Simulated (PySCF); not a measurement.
# Gas-phase XPS of `CS(=O)(=O)c1ccsc1`, computed

Compound: C₅H₆O₂S₂.
Bonds: C1–S2, S2–O3 (double), S2–O4 (double), S2–C5, C5–C6 (aromatic), C6–C7 (aromatic), C7–S8 (aromatic), S8–C9 (aromatic), C5–C9 (aromatic). Hydrogens: H10, H11, H12 on C1; H13 on C6; H14 on C7; H15 on C9.

Computed with delta-SCF UKS SCAN, pcX-2 on the ionised atom, pcseg-1 elsewhere, spin-free X2C (PySCF). Binding energies are ΔSCF values: E(core-ionised, relaxed orbitals) − E(ground state) at a fixed geometry, referred to the vacuum level.

List the computed XPS lines with their assignment.

```
atom(s)                                                     bonded to    level  binding energy (eV)  2p1/2 (eV)  above the level's lowest (eV)  count
     C1                                                     S and 3 H     C 1s               291.56           –                          +0.56      1
     S2                                     2 O (double bond) and 2 C  S 2p3/2               173.72      174.95                           0.00      1
     S2                                     2 O (double bond) and 2 C     S 1s              2482.59           –                          +4.05      1
  O3/O4                                               S (double bond)     O 1s               537.35           –                           0.00      2
     C5                            S and 2 C (aromatic in the SMILES)     C 1s               291.07           –                          +0.07      1
     C6                            2 C (aromatic in the SMILES) and H     C 1s               291.00           –                           0.00      1
     C7  S (aromatic in the SMILES), C (aromatic in the SMILES) and H     C 1s               291.26           –                          +0.26      1
     S8                                  2 C (aromatic in the SMILES)     S 1s              2478.54           –                           0.00      1
     C9  S (aromatic in the SMILES), C (aromatic in the SMILES) and H     C 1s               291.31           –                          +0.31      1
```

Lowest listed C 1s: C6, bonded to 2 C (aromatic in the SMILES) and H. Highest, 0.56 eV above it: C1, bonded to S and 3 H. Summing the Pauling electronegativity differences to the bonded atoms, each weighted by its formal bond order, gives -0.35 for the lowest site and -1.02 for the highest; the largest sum, +0.03, belongs to C5, 0.49 eV below the top. The smallest sum, -1.02, belongs to C1, 0.56 eV above the lowest.

Lowest listed S 1s: S8, bonded to 2 C (aromatic in the SMILES). Highest, 4.05 eV above it: S2, bonded to 2 O (double bond) and 2 C. Summing the Pauling electronegativity differences to the bonded atoms, each weighted by its formal bond order, gives -0.09 for the lowest site and +3.38 for the highest.

Which photon energy gives electrons from C 1s of C5 a kinetic energy of 50 eV, and what is their de Broglie wavelength?

hν = 291.07 + 50 = 341.07 eV, recoil neglected; λ = 12.264 Å/√(E/eV) = 1.73 Å.

Give the binding energy of C 1s of C5 in hartree and in kJ/mol.

291.07 eV = 10.6966 Eh = 28084 kJ/mol.

Topologically equivalent atoms share the value of their first member; where this conformer doesn't relate them by symmetry, their own values could differ. The list is incomplete; no value stands for S 2p of S8. Spin–orbit coupling isn't in the SCF: each 2p doublet comes from a relaxed spin-free hole plus a matrix of the shell (mean-field spin–orbit coupling and the ground-state 2p splitting), with 2p3/2 averaged over its two sublevels. 2p1/2 minus 2p3/2 (ligand field included): S 1.23 eV. One conformer (not necessarily the lowest) at the PBE0-D3(BJ)/def2-SVP geometry, without solvent, vibrations or thermal averaging.

Shape of the structure used: `[CH3:1][S:2](=[O:3])(=[O:4])[c:5]1[cH:6][cH:7][s:8][cH:9]1`: C1–S2–C5–C6 -86°.

Cost: the PySCF run behind this (15 atoms in its input) needed 2 min (wall time) on one thread (processor not recorded).
